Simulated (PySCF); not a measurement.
## C4H14GeN2: core ionisation energies

Ge(NMe2)2H2, C4H14GeN2.
Bonds: Ge1–N2, Ge1–N11, N2–C3, N2–C4, N11–C12, N11–C13. Hydrogens: H20, H21 on Ge1; H5, H6, H7 on C3; H8, H9, H10 on C4; H14, H15, H16 on C12; H17, H18, H19 on C13.

Theory: delta-SCF UKS SCAN, pcX-2 on the ionised atom, pcseg-1 elsewhere, spin-free X2C (PySCF). Each binding energy is the total energy of the core-ionised species, with the hole localised on one atom, minus that of the ground state; both are solved self-consistently, so orbital relaxation is included.

Task: What binding energy does each computed site have?

Result: 
```json
{"atom(s)": "C3/C4/C12/C13", "environment": "carbon bonded to N and 3 H", "level": "C 1s", "binding energy (eV)": "291.20", "count": "4"}
{"atom(s)": "N2/N11", "environment": "nitrogen bonded to 2 C and Ge", "level": "N 1s", "binding energy (eV)": "403.72", "count": "2"}
```

Task: Which effective nuclear charge Zeff reproduces each element's mean 1s value in the hydrogen-like formula E = 13.606 eV × Zeff²?

Result: C (Z = 6): mean 291.2 eV, Zeff = 4.63, Z − Zeff = 1.37; N (Z = 7): mean 403.7 eV, Zeff = 5.45, Z − Zeff = 1.55. Means run over the listed sites, weighted by atom count.

Task: Give the binding energy of N 1s of N2 (atom 2)/N11 in hartree and in kJ/mol.

Result: 403.72 eV = 14.8364 Eh = 38953 kJ/mol.

The first atom of each set that the bonding makes equivalent was ionised and stands for the set. No level of germanium is listed. Isolated species at its PBE0-D3(BJ)/def2-SVP geometry (one conformer only).

The PySCF run behind this (21 atoms in its input) took 23 s (wall time) on 2 threads of AMD EPYC 7B13, with a peak memory of 0.89 GiB. The host was shared with other jobs.
